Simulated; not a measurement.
Al15P15H36 rod of 6 cages (charge 0, multiplicity 1)

Calculation: the program with PBE-D3(BJ)/def2-SVP.

The HOMO comes out as -5.34 eV. The dipole moment comes out as 27.09 D and the LUMO is -2.85 eV. The HOMO–LUMO gap comes out as 2.49 eV and the vertical ionisation energy (Delta-SCF) comes out as 6.79 eV. The total energy comes out as -8772.1700 Ha.

```xyz
66

Al    -1.0039     2.0136    -0.6983
P     -2.0895     0.4698     0.7394
P      0.4202     0.7660    -2.1059
P      0.5456     3.3838     0.6612
Al    -3.7948    -0.9047    -0.7134
Al    -1.0429    -0.6390    -3.5367
Al    -0.5694    -0.8740     1.8798
Al     1.9938    -0.7218    -1.1691
Al     1.8861     2.0174    -3.4472
Al     2.2203     2.0453     1.6071
Al     1.3781     5.1767    -0.6650
P     -2.0530    -2.0482    -1.8678
P      0.8127    -2.0686     0.4087
P      1.0682     0.5229     3.0513
P      3.4350     0.9153    -0.0452
P      2.6652     4.0021    -2.2499
Al    -0.6437    -3.6117    -0.8147
Al     4.3327     2.3298    -1.7970
P     -4.5909    -2.3005     1.0750
P     -1.6604    -2.4004     3.3063
P      3.6862     3.4297     2.9422
P      3.0398     6.3017     0.7492
Al    -4.0634    -2.9807    -2.7655
Al    -3.4648    -4.0412     2.2868
Al     4.9143     5.1610     1.7586
P     -1.9061    -4.9560     0.7098
P      5.6834     3.8462    -0.0724
Al    -5.7245    -4.3320     0.4496
P     -4.6014    -4.9795    -1.5535
Al    -2.9575    -6.5940    -0.7777
H     -1.9213     3.1093    -1.4135
H     -2.6562     1.2892     1.7789
H     -0.1427     3.9756     1.7724
H     -4.5574     0.4438    -1.1086
H     -0.0207    -1.4608    -4.4638
H     -2.1602     0.3542    -4.1254
H      2.9445    -1.5408    -2.1547
H      3.3857     1.3097    -3.0289
H      1.7434     2.2469    -5.0159
H      0.3397     6.2820    -1.1503
H      1.7557    -2.7845     1.2184
H      0.5219     1.3084     4.1167
H      2.0330    -0.2256     3.7990
H      4.5549     0.3462     0.6488
H      3.2253     4.9210    -3.1938
H      0.3062    -4.4953    -1.7463
H      5.7081     2.0944    -2.5719
H     -5.4319    -1.5807     1.9814
H     -2.2135    -1.5677     4.3360
H     -0.5977    -2.9654     4.0912
H      2.9727     3.9681     4.0591
H      4.6181     2.6076     3.6512
H      2.3934     7.0732     1.7677
H      3.6096     7.3891     0.0121
H     -4.3221    -3.0310    -4.3410
H     -4.9905    -1.8473    -1.9314
H     -3.8004    -4.5576     3.7636
H      5.8442     6.0516     2.6985
H     -0.9279    -5.6686     1.4786
H      6.8412     3.2073     0.4883
H      6.4032     4.8287    -0.8313
H     -7.3079    -4.4736     0.6038
H     -4.8385    -5.1803     1.6125
H     -5.5999    -5.6630    -2.3198
H     -1.9047    -6.9887    -1.9233
H     -3.7237    -7.7057     0.0952
```
